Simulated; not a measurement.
Values are calculated unless marked as measured or tabulated.
All-electron atom: Bk2+ in [Rn] 5f9 (the NIST ground configuration). Level of theory: Dirac Kohn-Sham, BLYP, spin-unpolarised, spherical densities, finite nucleus; open shells fill j = l - 1/2 first; Fermi nuclear charge, rms radius 5.82 fm (estimated from 0.836 A^(1/3) + 0.57 fm) (a radial shooting solver on a logarithmic mesh with Libxc functionals).

Normalised radial functions P(r) = r R(r) (large component), r in bohr:

r            6p1/2    7s1/2
0.0006077   0.0095   0.0212
0.0008303   0.0125   0.0258
0.001134    0.0164   0.0310
0.001562    0.0219   0.0368
0.002134    0.0292   0.0425
0.002939    0.0396   0.0477
0.004015    0.0537   0.0508
0.005485    0.0728   0.0499
0.007553    0.0985   0.0424
0.01032     0.1290   0.0259
0.0141      0.1609  -0.0010
0.01941     0.1837  -0.0362
0.02652     0.1761  -0.0668
0.03623     0.1129  -0.0737
0.0499     -0.0227  -0.0352
0.06817    -0.1835   0.0422
0.09388    -0.2532   0.1039
0.1282     -0.0968   0.0629
0.1752      0.2200  -0.0747
0.2413      0.3434  -0.1426
0.3296     -0.0077   0.0077
0.4503     -0.4704   0.1968
0.6202     -0.3495   0.0965
0.8472      0.3597  -0.2161
1.157       0.9169  -0.3084
1.594       0.8784   0.0070
2.178       0.4959   0.4434
2.999       0.1658   0.6480
4.097       0.0317   0.5012
5.597       0.0028   0.2171
7.708       0.0001   0.0466
10.53       0.0000   0.0045

6p1/2: eigenvalue -46.876 eV, 4 radial nodes at r = 0.0477, 0.142, 0.328, 0.733 bohr, <r> = 1.49 bohr, 90 % of the charge inside 2.15 bohr. 7s1/2 (empty): eigenvalue -15.352 eV, 6 radial nodes at r = 0.0140, 0.0582, 0.150, 0.326, 0.686, 1.59 bohr, <r> = 3.36 bohr, 90 % of the charge inside 4.78 bohr.

The calculation behind this took 0.21 s (wall time) on one thread (processor not recorded).
